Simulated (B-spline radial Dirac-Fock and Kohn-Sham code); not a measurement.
# Magnetic form factor of the 4f shell of Rn²⁸⁺

System: the Rn²⁸⁺ ion, [Kr] 4d10 4f12.

Input of the calculation (task.json; shells as n, l, electrons):

```json
{"items": [{
  "Z": 86,
  "q": 28,
  "cfg": [[1, 0, 2], [2, 0, 2], [2, 1, 6], [3, 0, 2], [3, 1, 6], [3, 2, 10], [4, 0, 2], [4, 1, 6], [4, 2, 10], [4, 3, 12]],
  "A": 222,
  "rrms": 5.6915,
  "do": ["scatter"],
  "s": [0.0, 0.08, 0.1, 0.13, 0.15, 0.19, 0.23, 0.29, 0.35, 0.43, 0.53, 0.66, 0.81, 1.0, 1.22, 1.51, 1.85, 2.28, 2.8, 3.45, 4.24, 5.22, 6.42],
  "pz": [0, 0.1, 0.2, 0.3, 0.4, 0.5, 0.6, 0.8, 1.0, 1.2, 1.4, 1.6, 1.8, 2.0, 2.5, 3.0, 4.0, 5.0, 7.0, 10.0, 15.0, 20.0, 30.0, 40.0, 60.0, 100.0],
  "hv_scatter": [1000, 2000, 5000, 8047.8, 20000, 100000, 500000, 1000000]
}]}
```

Command: `python xray_run.py task.json out`

These are calculated numbers from a radial B-spline solver; the model is Dirac-Fock densities. ⟨j_K⟩ is the integral of the 4f radial density with the spherical Bessel function j_K(4πsr), s = sin θ/λ.

Hund's rules give S = 1, L = 5, J = 6 for 4f12, so g = 1.167, and the dipole approximation is F = ⟨j0⟩ + C₂⟨j2⟩ with C₂ = (2 − g)/g = 0.714.

```
s (Å⁻¹)    ⟨j0⟩    ⟨j2⟩    ⟨j4⟩    ⟨j6⟩  F (dipole)
      0  1.0000  0.0000  0.0000  0.0000      1.0000
   0.08  0.9923  0.0031  0.0000  0.0000      0.9945
    0.1  0.9880  0.0048  0.0000  0.0000      0.9914
   0.13  0.9797  0.0081  0.0000  0.0000      0.9855
   0.15  0.9731  0.0107  0.0000  0.0000      0.9808
   0.19  0.9572  0.0169  0.0001  0.0000      0.9693
   0.23  0.9380  0.0245  0.0003  0.0000      0.9554
   0.29  0.9032  0.0379  0.0006  0.0000      0.9303
   0.35  0.8622  0.0534  0.0013  0.0000      0.9003
   0.43  0.7995  0.0764  0.0028  0.0001      0.8541
   0.53  0.7118  0.1070  0.0059  0.0002      0.7882
   0.66  0.5898  0.1460  0.0125  0.0007      0.6941
   0.81  0.4501  0.1842  0.0239  0.0020      0.5817
      1  0.2920  0.2153  0.0430  0.0054      0.4458
   1.22  0.1505  0.2244  0.0676  0.0125      0.3107
   1.51  0.0350  0.2016  0.0953  0.0264      0.1791
```

Radial moments of the shell: ⟨r²⟩ = 0.1643, ⟨r⁴⟩ = 0.04553, ⟨r⁶⟩ = 0.01925 in powers of bohr.
